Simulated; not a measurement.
Charge is removed step by step from the 6p down level of neutral radium, starting from [Hg] 6p(up 3, down 3) 7s2. Calculated with a radial shooting solver on a logarithmic mesh with Libxc functionals: scalar-relativistic Kohn-Sham, PBE, spin-polarised, spherical densities, finite nucleus; Fermi nuclear charge, rms radius 5.7211 fm.

| removed (e) | E - E(0) (eV) | eigenvalue (eV) | E minus straight line (eV) |
|---|---|---|---|
| 0 | 0.000 | -16.590 | 0.000 |
| 0.125 | 2.133 | -17.561 | -0.446 |
| 0.25 | 4.388 | -18.555 | -0.769 |
| 0.375 | 6.769 | -19.567 | -0.966 |
| 0.5 | 9.277 | -20.597 | -1.036 |
| 0.625 | 11.915 | -21.644 | -0.976 |
| 0.75 | 14.684 | -22.705 | -0.785 |
| 0.875 | 17.587 | -23.779 | -0.460 |
| 1 | 20.626 | -24.867 | 0.000 |

Removing the whole electron costs 20.626 eV by Delta-SCF, against 16.590 eV from minus the eigenvalue at the starting occupation. Slater's transition state (half an electron removed) gives 20.597 eV. Integrating minus the eigenvalue over the occupation (Janak's theorem) gives 20.641 eV. In this scalar-relativistic scheme the density is built from large components alone, so the theorem holds only approximately. The mean slope of the eigenvalue, de/dn, is 8.28 eV per electron.

Time and hardware: 9 timed runs behind this took 0.34 to 0.36 s of wall time each (median 0.34 s), on one thread (processor not recorded).
